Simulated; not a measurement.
`C[SiH]([SiH3])CF` + `N[SiH3]` → `[SiH3]N[SiH3]` + `C[SiH2]CF`  (cleavage of the Si–Si bond)

Calculated with an electronic-structure code (gas phase, PBE0-D4/def2-TZVP geometries, no zero-point term in ΔE). CBS: MP2 limit from def2 TZ/QZ plus the TZ coupled-cluster correction, frozen cores. This one scheme is used for every species. Functionals use def2-TZVPP. B3LYP here is the variant with VWN-RPA as its local correlation; programs differ in this. Each species was taken in one conformer, which may not be the lowest.

Q: Is it downhill or uphill in electronic energy at CCSD(T)/CBS, and by how much? (Estimate.)

A: the program gave: Downhill: ΔE = -55.0 kJ/mol.

Q: What do these levels give: r2SCAN-D4, B3LYP-D4, B2PLYP, PBE0, SCS-MP2/def2-QZVPP, MP2/CBS(def2)? (Best estimate.)

A: Computed: r2SCAN-D4 -47.3, B3LYP-D4 -52.5, B2PLYP -57.8, PBE0 -41.5, SCS-MP2/def2-QZVPP -65.4, MP2/CBS(def2) -61.7 kJ/mol.

Largest T1 diagnostic among the species: 0.012.

In def2-TZVPP, CCSD(T) changes the Hartree–Fock value by +18.2 kJ/mol (the triples alone add +2.5 kJ/mol) and MP2 changes it by +11.5 kJ/mol. From PBE to PBE0 (25 % exact exchange), in def2-TZVPP and without D4, ΔE moves by −6.7 kJ/mol.

Wall-clock times of runs on species here (7 to 14 atoms): PBE0-D4/def2-TZVPP single point (4 runs), 0.6 to 4.3 s each; PBE0-D4/def2-TZVP vibrational analysis (3 runs), 15 s to 3.1 min each. They ran on 2 to 4 threads of various AMD EPYC and Arm Neoverse processors (where recorded). Some hosts were shared with other jobs. The program was a development build.
